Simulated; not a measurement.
Reactions of FH4InOSSi, SMILES `[F][In]([SH])[O][SiH3]`.

Gas-phase electronic energies from the program, PBE0-D4/def2-TZVP geometries. CCSD(T)/CBS is the MP2 limit (def2-TZVPP, def2-QZVPP) plus CCSD(T) − MP2 in def2-TZVPP, frozen cores. This one scheme is used for every species. Functionals use def2-TZVPP. B3LYP here is the variant with VWN-RPA as its local correlation; programs differ in this. def2 core potentials past Kr. For Ge, In outer-core shells are correlated without core-valence functions, which leaves a few kJ/mol of doubt a bond. Scalar relativity is left out up to krypton. Each species was taken in one conformer, which may not be the lowest.

```tsv
reaction	B3LYP-D4 (kcal/mol)	B2PLYP (kcal/mol)	PBE0-D4 (kcal/mol)	HF/CBS(def2) (kcal/mol)
`[F][In]([SH])[O][SiH3]` + `PS` → `[F][In]([SH])[SH]` + `[SiH3]OP`	-9.0	-8.2	-8.2	-10.7
`[F][In]([SH])[O][SiH3]` + `S[CH2][GeH3]` → `[SiH3]S[CH2][GeH3]` + `[OH][In]([F])[SH]`	10.1	11.2	7.5	16.9
`[F][In]([SH])[O][SiH3]` + `C[N](C)[In]([OH])[Cl]` → `C[N](C)[In]([F])[SH]` + `[OH][In]([Cl])[O][SiH3]`	1.4	1.4	1.2	1.7
`[F][In]([SH])[O][SiH3]` + `C[SiH2]BO` → `C[SiH2]BO[SiH3]` + `[OH][In]([F])[SH]`	4.1	4.6	4.5	5.8
`[F][In]([SH])[O][SiH3]` + `[SiH3]CS` → `[SiH3]C([SiH3])S` + `[OH][In]([F])[SH]`	22.8	24.5	20.4	31.4
`[F][In]([SH])[O][SiH3]` + `N=C(N)O` → `N=C(N)O[SiH3]` + `[OH][In]([F])[SH]`	3.7	4.6	4.0	7.6
`[F][In]([SH])[O][SiH3]` + `CO[SiH](O)Cl` → `CO[SiH](Cl)O[SiH3]` + `[OH][In]([F])[SH]`	-2.1	-1.1	-1.4	-0.3
`[F][In]([SH])[O][SiH3]` + `OBF` → `FBO[SiH3]` + `[OH][In]([F])[SH]`	3.0	3.2	3.3	4.4
`[F][In]([SH])[O][SiH3]` + H₂ → `[F][InH][SH]` + `O[SiH3]`	2.2	2.5	0.2	0.3
```

Task: Give the CCSD(T)/CBS values in the same order. (Best estimate.)

Result: the program gave: -7.0, 10.5, 1.0, 5.0, 22.9, 4.6, -1.0, 3.8, 4.4 kcal/mol.

Largest T1 diagnostic: 0.016, for `[OH][In]([F])[SH]`.

Wall times of runs on species here (2 to 14 atoms): PBE0-D4/def2-TZVPP single point (23 runs), 0.05 to 11 s each on 2 to 4 threads, plus one NVIDIA H100 GPU for 3 of the runs; PBE0-D4/def2-TZVP vibrational analysis (16 runs), 0.15 s to 4.5 min each on 2 to 4 threads. They ran on various AMD EPYC, Arm Neoverse and Intel Xeon processors (where recorded). Some hosts and some GPUs were shared, and the program was a development build.
